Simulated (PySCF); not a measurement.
C2H7InO2 (SMILES C[O][InH][O]C), singlet, geometry from GFN2-xTB (such geometries of metal compounds can be far from the true shape) (all electrons, no relativity).

The PySCF input:
```python
from pyscf import gto, scf, mcscf, mrpt
import numpy

mol = gto.Mole()
mol.atom = '''
    In   -0.420582    0.049645    0.353817
    H    -1.511506   -0.036431    1.662524
    O     1.340992   -0.878263    0.194295
    C     1.920943   -1.723808    1.157024
    H     1.283645   -1.873913    2.035631
    H     2.113931   -2.700834    0.702214
    H     2.870105   -1.291997    1.490803
    O    -0.862982    1.151218   -1.219488
    C    -0.017045    1.278196   -2.338726
    H     0.904400    0.687664   -2.242708
    H    -0.555074    0.941266   -3.231144
    H     0.255568    2.331686   -2.462589
'''
mol.basis = 'sto-3g'
mol.charge = 0
mol.spin = 0
mol.verbose = 4
mol.build()

mf = scf.RHF(mol)
mf.kernel()
mc = mcscf.CASCI(mf, 5, 4)
mc.fix_spin_(ss=0.0)
mc.kernel()
occ = numpy.linalg.eigvalsh(mc.fcisolver.make_rdm1(mc.ci, mc.ncas, mc.nelecas))[::-1]
ss = mc.fcisolver.spin_square(mc.ci, mc.ncas, mc.nelecas)[0]
print('natural occupations', occ.round(4), ' <S^2>', round(ss, 4))
e2 = mrpt.NEVPT(mc).kernel()
print('E(NEVPT2) = %.10f' % (mc.e_tot + e2))
```

**Question.** What does this run give for the SCF-reference HOMO-LUMO gap, SCF-reference HOMO energy, SCF-reference Mulliken (on the basis functions themselves) charges in atom order, number of basis functions?

**Answer.** 
The SCF-reference HOMO-LUMO gap is 13.77 eV, the SCF-reference HOMO energy is -7.40 eV and the SCF-reference Mulliken (on the basis functions themselves) charges in atom order is In1 0.95, H2 -0.18, O3 -0.44, C4 -0.06, H5 0.03, H6 0.04, H7 0.04, O8 -0.43, C9 -0.07, H10 0.04, H11 0.04, H12 0.04. The number of basis functions comes out as 54.
